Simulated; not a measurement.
All-electron atom: neutral astatine in [Hg] 6p5 (the NIST ground configuration). All-electron calculation, non-relativistic Kohn-Sham, PBE, spin-polarised, spherical densities, point nucleus; open shells are filled with parallel spins first (spin-orbit coupling, left out, can overturn this in heavy ions); relativity is left out, which matters for an element this heavy. Program: a radial shooting solver on a logarithmic mesh with Libxc functionals.

Unscreened Slater integrals over Kohn-Sham orbitals (eV). They are taken over the spin-up orbitals.

\begin{tabular}{lr}
integral & value \\ \hline
F0(6p,6p) & 9.1821 \\
F2(6p,6p) & 4.9393 \\
F0(6p,6s) & 9.9856 \\
G1(6p,6s) & 6.6091 \\
F0(6p,5d) & 11.500 \\
F2(6p,5d) & 3.2746 \\
G1(6p,5d) & 0.95330 \\
G3(6p,5d) & 0.88249 \\
F0(6s,6s) & 11.094 \\
F0(6s,5d) & 13.492 \\
G2(6s,5d) & 1.6745 \\
F0(5d,5d) & 22.155 \\
F2(5d,5d) & 11.706 \\
F4(5d,5d) & 7.8966 \\
\end{tabular}

Derived for the open shells (J is the average intra-shell exchange parameter used in DFT+U). 6p: J = F2/5 = 0.9879 eV.

Cost: the run behind this needed 5.9 s on one thread (processor not recorded).
